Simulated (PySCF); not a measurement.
Q: Write Cartesian coordinates for `Cl[SiH2][Te][SiH2]C` as optimised with PBE0-D3(BJ)/def2-SVP.

A: 
```xyz
12
CH7ClSi2Te angstrom
C     -1.5000    0.4838   -0.4386
Si    -1.0747   -1.0864    0.4921
Te     0.9295   -0.7916    1.9996
Si     2.1530    0.5024    0.2675
Cl     2.0719   -0.4245   -1.5930
H     -1.6535    1.3284    0.2484
H     -0.6988    0.7393   -1.1481
H     -2.4240    0.3271   -1.0182
H     -2.1644   -1.4902    1.4307
H     -0.8081   -2.2105   -0.4516
H      3.5760    0.6046    0.6941
H      1.5741    1.8608    0.0745
```

Orientation and origin are arbitrary. Atoms count from 1 in this order. Of the pairs four or more bonds apart, Si4···H7 is among the closest relative to their van der Waals radii: 3.19 Å, 97 % of the sum of Bondi's values. The Si–Te distances run from 2.484 Å (Te3–Si4, drawn single) to 2.525 Å (Si2–Te3, drawn single), a spread of 0.041 Å. Si4 (chlorine-bound silicon) is distorted tetrahedral (angles from 106.0° to 112.0°). Si2 (SiH2 silicon) is distorted tetrahedral (angles from 103.6° to 112.3°).

Bonds between heavy atoms (Å): C1–Si2 1.874, Si2–Te3 2.525, Te3–Si4 2.484, Si4–Cl5 2.080.

Level of theory: PySCF, PBE0-D3(BJ)/def2-SVP geometry optimisation, gas phase, def2 core potentials past Kr.

Point group: C1 (no symmetry element, even within 0.4 Å). Whether it is a minimum is left open (no frequencies). The numbers are those of one conformer (C1–Si2–Te3–Si4 -42°, Si2–Te3–Si4–Cl5 -47°).

The PBE0-D3(BJ)/def2-SVP geometry optimisation behind this (12 atoms in its input) took 45 s of wall time on one thread of Intel Xeon 6975P-C, with a peak memory of 0.57 GiB. The host was shared with other jobs, which can slow a run.
